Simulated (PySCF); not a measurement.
Isomers of C7H9N, one conformer each; single-point electronic energies without zero-point terms and without any empirical dispersion term.

All values: wB97X-D/pcSseg-2 (PySCF, non-relativistic), each on one gas-phase PBE0-D3(BJ)/def2-TZVP geometry that isn't relaxed in the solvent. The solvent is an IEF-PCM continuum (Bondi radii, 1.10 Å for H, scaled by 1.2). Only the electrostatic response of the medium enters.

```csv
isomer,"relative energy, gas (kJ/mol)",dipole (D)
`Nc1cccc(c1)C`,0.0,1.44
`CC1=CC=CC(C)=N1`,9.5,1.60
`CCc1ccncc1`,31.5,2.87
`NCC1=CC=CC=C1`,35.1,1.26
```

**Question.** How do the relative energies look in chloroform (ε = 4.711)?

**Answer.** 
```tsv
isomer	relative energy, solvent (kJ/mol)	E(solvent) − E(gas) (kJ/mol)	dipole in solvent (D)
`Nc1cccc(c1)C`	0.0	-18.4	1.80
`CC1=CC=CC(C)=N1`	15.0	-12.9	2.18
`CCc1ccncc1`	34.5	-15.3	3.66
`NCC1=CC=CC=C1`	35.3	-18.2	1.47
```

The order is unchanged. Conformers: `[CH3:1][CH2:2][c:3]1[cH:4][cH:5][n:6][cH:7][cH:8]1` with C1–C2–C3–C4 85°; `[NH2:1][CH2:2][c:3]1[cH:4][cH:5][cH:6][cH:7][cH:8]1` with H–N1–C2–C3 59° and -57°, N1–C2–C3–C4 -85°. `Nc1cccc(c1)C` gains most from the continuum, while `CCc1ccncc1` has the largest gas-phase dipole. The gains span 5.5 kJ/mol, the gas-phase energies 35.1 kJ/mol.

Run times: 8 timed runs behind this (wB97X-D/pcSseg-2 NMR shielding; inputs of 17 atoms) took 88 s to 4.3 min of wall time each (median 2.7 min), on 2 threads of various AMD EPYC and Intel Xeon processors. The hosts were shared, so the times are rough.
